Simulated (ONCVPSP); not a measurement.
## americium (Am), ONCV: configuration errors across variants

* Element: americium (Am)
* Generator: ONCVPSP 4.0.1
* Type: optimised norm-conserving Vanderbilt (ONCV)
* Functional: PBE
* Relativity: scalar-relativistic
* Frozen core: [Xe] 4f14 5d10
* Valence charge: 17
* Reference configuration: 5f7 6s2 6p6 7s1 7p1
* Partial waves: 6s+7s: rc 2.30 bohr, ncon 4, nbas 8, qcut 6.4 1/bohr, 2 projectors; 6p+7p: rc 3.35 bohr, ncon 4, nbas 8, qcut 4.7 1/bohr, 2 projectors; d scattering state at 0.23 Ha: rc 2.50 bohr, ncon 3, nbas 7, qcut 4.4 1/bohr, 2 projectors, debl 1.7 Ha; 5f: rc 1.20 bohr, ncon 4, nbas 7, qcut 10 1/bohr, 2 projectors, debl 1.8 Ha
* Local potential: polynomial inside 0.85 bohr (lpopt 5, dvloc0 4 Ha)
* Core correction: polynomial model core, fcfact 0.55

In the d channel the program set the typed energies aside and used 0.050, 1.750 Ha.

All-electron excitation energies from the reference (eV): (1) 5f7 6s2 6p6 7s2 7p0 -3.066; (2) 5f7 6s2 6p6 7s1 7p0 3.327; (3) 5f7 6s2 6p6 7s0 7p0 15.203; (4) 5f7 6s2 6p6 7s0 7p1 7.330.

4 further variants failed, have other tests or another functional or relativity, and are left out.

A true bound ghost makes a file unfit for plane-wave use even where its test errors are small: the radial tests pick states by their node count and pass the ghost by.

Errors AE − PS in meV (a dash: test not solved or not reliable):

```tsv
change	(1)	(2)	(3)	(4)	bound ghosts	GHOST(+) flags above zero
base	+2.4	-2.4	-9.2	-4.8	s, p, d	s
f: debl 0.75	+2.4	-2.4	-9.2	-4.8	s, p, d	s, f
f: rc 1.7	+2.4	-2.4	-9.0	-4.7	s, p, d	s, f
local potential polynomial inside 0.85 bohr (lpopt 5, dvloc0 9 Ha)	+2.4	-2.4	-9.2	-4.8	s, p	d
d: qcut 2.7	+2.4	-2.4	-9.2	-4.8	s, p	s, d
```

**Question.** Give the same row for: core correction none.

**Answer.** +2.6, -2.4, -8.6, -4.5; bound ghosts: s, p, d; GHOST(+) flags above zero: s.

Run times: 6 timed runs behind this took 8.2 to 9.4 s of wall time each (median 9.1 s), on one thread (processor not recorded).
